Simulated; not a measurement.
Exchange energies: the exact (Fock) value of the Kohn-Sham orbitals and density-functional approximations, as 100 (|E| - |E exact|)/|E exact|, negative where the magnitude is too small. Species: Zn+ [Ar] 3d10 4s1; No [Rn] 5f14 7s2; Ge4+ [Ar] 3d10; Ag [Kr] 4d10 5s1. Method: non-relativistic Kohn-Sham, PBE, spin-polarised, spherical densities, point nucleus; computed with a radial shooting solver on a logarithmic mesh with Libxc functionals. Every spin shell is full or empty, so the densities are truly spherical. Functionals are evaluated on that one density, not self-consistently.

| functional | Zn+ | No | Ge4+ | Ag |
|---|---|---|---|---|
| exact (hartree) | -69.3147 | -511.719 | -76.3357 | -143.872 |
| LDA | -5.68 | -3.36 | -5.80 | -4.93 |
| revPBE | +0.12 | -0.22 | -0.13 | -0.24 |
| OPTX | +1.01 | +2.22 | +0.89 | +1.21 |
| AM05 | -5.14 | -3.20 | -5.25 | -4.58 |
| B86b | +0.41 | +0.02 | +0.13 | +0.05 |
| G96 | +0.62 | +0.52 | +0.39 | +0.38 |
| revTPSS | -0.45 | -0.85 | -0.69 | -0.86 |
| r2SCAN | +0.21 | -0.21 | +0.03 | -0.06 |

Timing: 4 timed runs behind this needed 0.17 to 0.39 s of wall time each, on one thread (processor not recorded).
